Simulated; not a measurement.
`CN[SiH2]Cl` + `CCO` → `CCO[SiH2]Cl` + CH₃NH₂  (ligand exchange at the Si–N bond)

Program: an electronic-structure code. Geometries: PBE0-D4/def2-TZVP. ΔE: electronic, gas phase. CCSD(T)/CBS is the MP2 limit (def2-TZVPP, def2-QZVPP) plus CCSD(T) − MP2 in def2-TZVPP, frozen cores. DFT in def2-TZVPP. Each species was taken in one conformer, which may not be the lowest.

`CN[SiH2]Cl`:

Z-matrix (Å, degrees):
```
C
N 1 1.450
H 1 1.096 2 113.1
H 1 1.093 2 110.8 3 -122.0
H 1 1.093 2 109.4 3 119.9
Si 2 1.697 1 123.8 3 -88.7
H 2 1.008 1 113.6 3 65.8
Cl 6 2.075 2 114.8 1 68.9
H 6 1.479 2 108.8 1 -48.4
H 6 1.479 2 108.1 1 -172.4
```

`CCO`:

```xyz
9

C     0.472    0.739    0.256
C    -0.535   -0.215   -0.349
O    -0.053   -1.540   -0.435
H     0.084    1.761    0.260
H     1.404    0.724   -0.312
H     0.698    0.467    1.291
H    -0.765    0.079   -1.376
H    -1.478   -0.179    0.215
H     0.173   -1.836    0.451
```

`CCO[SiH2]Cl`:

```xyz
12

C     0.524   -0.093   -1.865
C     0.274   -0.494   -0.434
O    -0.373    0.574    0.244
Si   -0.608    0.633    1.851
Cl   -1.827   -0.901    2.480
H     1.165    0.788   -1.913
H     1.012   -0.908   -2.405
H    -0.418    0.139   -2.366
H     1.220   -0.733    0.069
H    -0.360   -1.386   -0.387
H     0.669    0.467    2.587
H    -1.279    1.914    2.139
```

CH₃NH₂:

Z-matrix (Å, degrees):
```
C
N 1 1.453
H 1 1.092 2 109.4
H 1 1.100 2 115.4 3 -121.6
H 1 1.092 2 109.4 3 116.8
H 2 1.012 1 110.6 3 62.6
H 2 1.012 1 110.6 3 -179.3
```

| level | ΔE (eV) |
| --- | --- |
| r2SCAN0 | -0.41 |
| CCSD(T)/def2-TZVPP | -0.42 |

What does CCSD(T)/CBS give? (Best estimate.)

The program gave: -0.42 eV. The listed levels differ from it by 0.01, 0.00 eV.

What do rigid-rotor, harmonic-oscillator terms from PBE0-D4/def2-TZVP frequencies (298.15 K, 1 bar) make of the CCSD(T)/CBS value? (Estimate.)

The calculation gave: ΔZPE = +0.01 eV, ΔH = -0.41 eV, ΔS = 3 J/(mol·K), ΔG = -0.41 eV. Modes under 50 cm⁻¹ make the entropy rough.

Largest T1 diagnostic among the species: 0.010.

At CCSD(T), def2-SVP lies +0.03 eV from the extrapolated value and def2-TZVPP −0.00 eV. From BLYP to BHLYP (50 % exact exchange), in def2-TZVPP and without D4, ΔE moves by −0.03 eV. Leaving LDA and LC-ωPBE aside and taking each functional with its dispersion term where it has one, the values, not all of them listed here, spread over 0.10 eV, from B97M-V to revPBE-D4.

CCSD(T)/CBS has its own doubt, a few kJ/mol and more with outer-core shells, so smaller differences from it don't rank the levels.

Wall-clock times of runs on species here (7 to 12 atoms): revPBE-D4/def2-TZVPP single point (4 runs), 0.85 to 3.8 s each; PBE0-D4/def2-TZVPP single point (4 runs), 1.1 to 6 s each; CCSD(T)/def2-SVP single point (4 runs), 0.6 to 10 s each; MP2/def2-QZVPP single point (4 runs), 4.9 to 43 s each; PBE0-D4/def2-TZVP relaxation (4 runs), 4.4 to 99 s each; PBE0-D4/def2-TZVP vibrational analysis (4 runs), 25 s to 5.1 min each. They ran on 2 to 4 threads of Arm Neoverse N1 (where recorded). Some hosts were shared, and the program was a development build.
